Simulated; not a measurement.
Calculated with an electronic-structure code (gas phase, PBE0-D4/def2-TZVP geometries, no zero-point term in ΔE). CCSD(T)/CBS adds triple-zeta CCSD(T) − MP2 to the extrapolated MP2 energy (def2 sets, frozen cores). DFT in def2-TZVPP. For Ge outer-core shells are correlated without core-valence functions, which leaves a few kJ/mol of doubt a bond. Scalar relativity is left out up to krypton. Each species was taken in one conformer, which may not be the lowest.

Consider the cleavage of the Ge–B bond: `O=C[BH][GeH3]` + `CCO` → `CC[O][GeH3]` + `BC=O`.

(1) Is it downhill or uphill in electronic energy at CCSD(T)/CBS, and by how much? (An estimate is asked.)

(2) What do these levels give: revPBE-D4, BLYP-D4, r2SCAN-D4, r2SCANh-D4, BHLYP-D4, PBE-QIDH, PBE0, r2SCANh, r2SCAN0, CCSD(T)/def2-SVP, SCS-MP2/def2-QZVPP, MP2/CBS(def2)? (Best estimate.)

Largest T1 diagnostic among the species: 0.021, so the coupled-cluster value is less sure than usual.

## Answers

(1) The calculation gave: Downhill: ΔE = -21.6 kJ/mol.

(2) Computed: revPBE-D4 -12.2, BLYP-D4 -23.4, r2SCAN-D4 -18.8, r2SCANh-D4 -19.0, BHLYP-D4 -30.1, PBE-QIDH -21.5, PBE0 -11.9, r2SCANh -18.7, r2SCAN0 -19.0, CCSD(T)/def2-SVP -31.2, SCS-MP2/def2-QZVPP -34.7, MP2/CBS(def2) -27.5 kJ/mol.

At CCSD(T), def2-SVP lies −9.6 kJ/mol from the extrapolated value and def2-TZVPP −3.8 kJ/mol. From BLYP to BHLYP (50 % exact exchange), in def2-TZVPP and without D4, ΔE moves by −8.1 kJ/mol.

Wall-clock times of runs on species here (6 to 12 atoms): BLYP-D4/def2-TZVPP single point (4 runs), 0.9 to 3.1 s each; BHLYP-D4/def2-TZVPP single point (4 runs), 1.2 to 4.7 s each; CCSD(T)/def2-SVP single point (4 runs), 0.65 to 9.5 s each; PBE0-D4/def2-TZVP vibrational analysis (4 runs), 29 s to 3 min each. They ran on 2 to 4 threads of Arm Neoverse V1 (where recorded). Some hosts were shared, and the program was a development build.
